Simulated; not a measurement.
All-electron atom: Ds in [Rn] 5f14 6d9 7d1 (a chosen configuration; the ground configuration is not known). Method: scalar-relativistic Kohn-Sham, r2SCAN, spin-polarised, spherical densities, finite nucleus; open shells are filled with parallel spins first (spin-orbit coupling, left out, can overturn this in heavy ions); meta-GGA in the generalised Kohn-Sham scheme; Fermi nuclear charge, rms radius 6.05 fm (estimated from 0.836 A^(1/3) + 0.57 fm); computed with a radial shooting solver on a logarithmic mesh with Libxc functionals.

Normalised radial functions P(r) = r R(r), r in bohr:

r	6p up
0.001338	0.0084
0.001596	0.0110
0.001918	0.0145
0.002288	0.0188
0.002728	0.0243
0.003253	0.0314
0.00391	0.0407
0.004662	0.0520
0.00556	0.0659
0.006683	0.0836
0.007969	0.1037
0.009502	0.1267
0.01142	0.1530
0.01362	0.1786
0.01624	0.2019
0.01952	0.2191
0.02328	0.2227
0.02776	0.2068
0.03337	0.1622
0.03979	0.0887
0.04744	-0.0124
0.05703	-0.1342
0.068	-0.2396
0.08109	-0.2984
0.09747	-0.2711
0.1162	-0.1421
0.1386	0.0661
0.1653	0.2838
0.1986	0.4105
0.2369	0.3446
0.2825	0.0846
0.3395	-0.2865
0.4049	-0.5510
0.4828	-0.5602
0.5803	-0.2478
0.692	0.2449
0.8251	0.7262
0.9918	1.0325
1.183	1.0705
1.41	0.9075
1.695	0.6367
2.021	0.3850
2.41	0.1974
2.897	0.0806
3.455	0.0275
4.12	0.0073
4.952	0.0014
5.905	0.0002
7.041	0.0000
8.396	0.0000
10.09	0.0000
12.03	0.0000
14.35	0.0000
17.25	0.0000
20.57	0.0000
24.53	0.0000
29.48	0.0000
35.16	0.0000

6p up: eigenvalue -59.903 eV, 4 radial nodes at r = 0.0465, 0.132, 0.295, 0.637 bohr, <r> = 1.23 bohr, 90 % of the charge inside 1.77 bohr.

The calculation behind this took 0.56 s on one thread (processor not recorded).
